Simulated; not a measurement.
The radon ion Rn35+, configuration [Kr] 4d10 4f5.

All-electron calculation, scalar-relativistic Kohn-Sham, exchange-only LDA, spin-polarised, spherical densities, point nucleus; open shells are filled with parallel spins first (spin-orbit coupling, left out, can overturn this in heavy ions). Program: a radial shooting solver on a logarithmic mesh with Libxc functionals.

Energy parts (hartree):
| part | energy |
|---|---|
| total | -22873.6320 |
| kinetic | 26344.0313 |
| electron-nucleus | -54923.8524 |
| Hartree | 6053.9165 |
| exchange | -347.7275 |

Orbitals (lengths in bohr, moments of r in powers of bohr; <r^-3> diverges for s and p1/2):
| orbital | occ. | eigenvalue (hartree) | <r^2> | <r^-3> |
|---|---|---|---|---|
| 1s up | 1 | -3670.952 | 0.0003151 | - |
| 1s down | 1 | -3670.953 | 0.0003151 | - |
| 2s up | 1 | -707.9636 | 0.004752 | - |
| 2s down | 1 | -707.9476 | 0.004751 | - |
| 2p up | 3 | -607.6356 | 0.004121 | 35840 |
| 2p down | 3 | -607.6222 | 0.004120 | 35840 |
| 3s up | 1 | -209.7045 | 0.03030 | - |
| 3s down | 1 | -209.4309 | 0.03026 | - |
| 3p up | 3 | -181.3005 | 0.03170 | 8533 |
| 3p down | 3 | -181.0191 | 0.03165 | 8553 |
| 3d up | 5 | -154.2656 | 0.02623 | 1002 |
| 3d down | 5 | -154.0446 | 0.02616 | 1004 |
| 4s up | 1 | -82.82271 | 0.1319 | - |
| 4s down | 1 | -82.43665 | 0.1322 | - |
| 4p up | 3 | -72.97552 | 0.1472 | 2463 |
| 4p down | 3 | -72.61137 | 0.1477 | 2451 |
| 4d up | 5 | -62.51871 | 0.1529 | 274.1 |
| 4d down | 5 | -62.15845 | 0.1535 | 272.4 |
| 4f up | 5 | -51.79683 | 0.1370 | 64.76 |
| 4f down | 0 | -51.38642 | 0.1378 | 64.52 |

The highest occupied level is 4f up at -1409.5 eV. Summed over all electrons, <r^2> = 3.913 bohr^2, which gives a Langevin (diamagnetic) susceptibility term of -3.1 x 10^-6 cm^3/mol. For comparison, the ionisation energy in NIST's Atomic Spectra Database is 1460 eV (theoretical). In exact Kohn-Sham theory the highest level is minus the ionisation energy, but local and semilocal functionals leave it too shallow, through self-interaction and a potential that decays too fast; potentials with the right tail come closer.

Run time: the run behind this needed 0.23 s of wall time on one thread (processor not recorded).
